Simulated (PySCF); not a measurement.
Al2(mu-OH)2(Cl)4 (Al2Cl4H2O2), SMILES [OH][Al]([Cl])[Cl].[OH][Al]([Cl])[Cl] (of the two monomers; the molecule is their bridged dimer), neutral, multiplicity 1.

Coordinates come from a B3LYP-D3(BJ)/def2-SVP optimisation. A frequency run showed that this geometry is not a minimum. The isomer is the one that the SMILES or the coordinates give; other isomers of the formula were not compared. The values are those of a single conformer.

The numbers are results of IEF-PCM-PBE0/def2-SVP run with PySCF, not measurements.

The values are the electrostatic part of the solvation free energy, E(continuum) − E(gas) at the gas-phase geometry, in a cavity of scaled van der Waals radii (PySCF's table); cavitation and dispersion terms are not included. A continuum can't describe solvent molecules that bind to the metal. In vacuum the orbital gap is 8.31 eV. The dipole moment in vacuum is 0.00 D.

Question: Estimate the values in water (ε = 78.36), toluene (ε = 2.37), ethanol (ε = 24.85). (The exact figures need the calculation; the answer reports its results.)

Answer: 
```csv
solvent,ε,ΔG(elec) (kcal/mol),dipole (D),gap (eV)
water,78.36,-16.0,0.00,8.95
toluene,2.37,-7.6,0.00,8.64
ethanol,24.85,-15.3,0.00,8.92
```
